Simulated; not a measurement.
Results of a calculation; reference values are marked as such.
All-electron atom: Bk88+ in [He] 2s2 2p5. Code: a radial shooting solver on a logarithmic mesh with Libxc functionals. Model: Dirac Kohn-Sham, PBE, spin-unpolarised, spherical densities, finite nucleus; open shells fill j = l - 1/2 first; Fermi nuclear charge, rms radius 5.82 fm (estimated from 0.836 A^(1/3) + 0.57 fm).

Radial electron density D(r) = 4 pi r^2 rho(r):

```
   r/bohr * D(r) (the largest magnitude, 147, reaches the edge; | marks zero)
0.0005172 |    *
0.0006368 |     *
0.0007903 |       *
 0.000973 |          *
 0.001208 |             *
 0.001487 |                 *
 0.001845 |                     *
 0.002272 |                           *
  0.00282 |                                 *
 0.003472 |                                       *
 0.004274 |                                             *
 0.005305 |                                                  *
 0.006531 |                                                     *
 0.008106 |                                                      *
 0.009981 |                                                    *
  0.01239 |                                                *
  0.01525 |                                           *
  0.01893 |                                        *
   0.0233 |                                         *
  0.02869 |                                             *
  0.03561 |                                                 *
  0.04384 |                                                *
  0.05441 |                                       *
    0.067 |                         *
  0.08315 |           *
   0.1024 |   *
   0.1271 |*
   0.1564 *
   0.1926 *
    0.239 *
```

D(r) has 2 maxima, at r = 0.00766, 0.0383 bohr, and minima at 0.0200 bohr, inside which lie 2.30 electrons.

The run behind this took 0.05 s (wall time) on one thread (processor not recorded).
